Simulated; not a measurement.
Initial-state core-level shifts of the seaborgium ion Sg2+ when its valence configuration changes from [Rn] 5f14 6d3 7s1. All-electron calculation, Dirac Kohn-Sham, PBE, spin-unpolarised, spherical densities, point nucleus; open shells are shared between the two j in proportion to 2j + 1. Program: a radial shooting solver on a logarithmic mesh with Libxc functionals. Shifts are changes of the shell-averaged eigenvalues in eV (positive: less bound).

valence                    2p       3d       5d      6p
5f14 6d4               +1.851   +1.840   +1.839  +1.660
5f13 6d3 7s1 7p1      -11.416  -11.981  -10.801  -6.751
5f13 6d4 7s1           -7.520   -8.104   -6.955  -3.218
5f14 6d2 7p2           -5.563   -5.539   -5.519  -5.147
5f14 6d1 7s1 7p2       -7.675   -7.628   -7.585  -6.946
5f14 6d2 7s1 7p1       -3.792   -3.772   -3.758  -3.471
5f14 6d3 7p1           -1.797   -1.794   -1.791  -1.726
5f13 6d3 7s2           -9.609  -10.176   -9.004  -5.027
5f12.5 6d3 7s1.5 7p1  -16.414  -17.282  -15.426  -9.293

Run times: 10 timed runs behind this took 0.3 to 0.35 s of wall time each (median 0.33 s), on one thread (processor not recorded).
